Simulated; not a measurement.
Cost and result up the ladder for cis-Cu(tfac)2 (C10H8CuF6O4) (29 atoms). The state is a doublet with charge 0. Geometry: PBE-D4/def2-SVP.

```xyz
29

C     0.9500    1.1056   -2.5012
C     2.0855    1.2366   -3.4900
C    -0.2859    1.7481   -2.7626
C    -1.3827    1.6673   -1.8912
C    -2.6641    2.4256   -2.3204
C     1.4088   -1.6827    1.8880
C     2.6853   -2.4079    2.2472
C     0.2937   -1.7509    2.7600
C    -0.9200   -1.0996    2.4926
C    -2.0441   -1.2724    3.5451
Cu   -0.0153    0.0080    0.0067
F    -3.1031    1.9646   -3.5157
F    -2.4004    3.7459   -2.4664
F    -3.6469    2.2865   -1.4260
F    -1.6294   -0.8201    4.7524
F    -2.3546   -2.5829    3.6874
F    -3.1521   -0.6094    3.2023
O     1.2037    0.3974   -1.4695
O    -1.4699    1.0499   -0.7848
O     1.4386   -1.0389    0.7857
O    -1.2277   -0.3798    1.4925
H     2.3756    0.2271   -3.8462
H     2.9720    1.6566   -2.9732
H     1.8265    1.8718   -4.3559
H    -0.3936    2.3339   -3.6843
H     3.5123   -1.6727    2.3218
H     2.9529   -3.1029    1.4258
H     2.6054   -2.9687    3.1956
H     0.3795   -2.3358    3.6845
```

The program on 2 threads of AMD EPYC 7R13 on a shared host and a share (18 GiB) of an NVIDIA H100 80GB HBM3. Times are rough, and most runs start from the orbitals of an earlier one. PBE0-D4/def2-TZVP serves as the yardstick here, not as an exact answer. Differences are given only for rows in sets of like size (and for xTB, whose basis is part of the method), since another set adds its own error. Binding counts from free atoms at the same level (C triplet, Cu doublet, F doublet, O triplet, H doublet; other spins of the atoms weren't run), without zero-point energy or a counterpoise term.

HSE06 is defined as in plane-wave codes, on full-range PBE exchange. Correlated methods freeze 29 core orbitals. The rows differ in basis, and correlated rows in double-zeta sets carry the largest basis error. Single mean-field runs in def2-TZVP are fitted with def2-universal-jkfit. No other spin state of charge 0 was run. Another isomer (doublet) lies 0.05 eV lower at PBE-D4/def2-SVP; other spin states weren't run for this one.

Run but left out: HF/STO-3G (⟨S²⟩ 2.00, where a pure state has 0.75).

Correlated methods converge slowly with the basis, most of all in double-zeta sets.

| level | functions | wall time | binding energy per atom (eV) | difference from PBE0-D4/def2-TZVP (eV) |
| --- | --- | --- | --- | --- |
| PBE0-D4/def2-TZVP | 713 | 14 s | 4.68 | 0.00 |
| r2SCAN-D4/def2-TZVP | 713 | 15 s | 4.70 | 0.02 |
| PBE0-D4/def2-SVP | 351 | 16 s | 4.80 | – |
| PBE-D4/def2-TZVP (with forces) | 713 | 17 s | 4.87 | 0.18 |
| PBE-D4/def2-SVP | 351 | 17 s | 5.01 | – |
| MP2/def2-SVP | 351 | 17 s | 4.58 | – |
| HSE06-D4/def2-TZVP | 713 | 20 s | 4.69 | 0.00 |
